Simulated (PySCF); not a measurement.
Lowest triplet excitation (TDA) (eV) of eight silicon and germanium compounds: TDDFT-PBE beside TDDFT-CAM-B3LYP, computed with PySCF for isolated molecules in the bases named; differences from unrounded values. The eight are the first of their class met in an unordered collection, after screening for sound electronic states; none was chosen by its value. Each molecule has one DFT geometry for both levels.

```tsv
molecule	basis	TDDFT-CAM-B3LYP	TDDFT-PBE	difference
SiH2Cl2, SMILES Cl[SiH2]Cl	def2-SVPD	7.19	6.43	-0.76
C2H7NOSi2, SMILES O[SiH2]C1[SiH2]CN=1	def2-SVPD	3.20	2.99	-0.21
CH₇ClOSi₂, SMILES O([SiH2]Cl)C[SiH3]	def2-SVPD	6.71	5.73	-0.98
Si(H)2(Me)(OAc) (C₃H₈O₂Si), SMILES C[SiH2]OC(C)=O	def2-SVPD	5.35	5.01	-0.34
CH4F2OSi, SMILES O[Si](C)(F)F	def2-SVPD	8.19	7.40	-0.79
Si(H)3(NHiPr) (C3H11NSi), SMILES CC(N[SiH3])C	def2-SVPD	5.76	4.92	-0.85
2,5-dihydro-1H-silol-1-amine (C₄H₉NSi), SMILES N[SiH]1CC=CC1	def2-SVPD	4.27	4.35	0.08
C2H5FSi2, SMILES C#C[Si@@H](F)[SiH3]	def2-SVPD	4.80	4.62	-0.18
```

TDDFT-PBE lies below TDDFT-CAM-B3LYP in 7 and above it in 1 of the eight; the mean signed difference is -0.50 and the largest -0.98 eV.
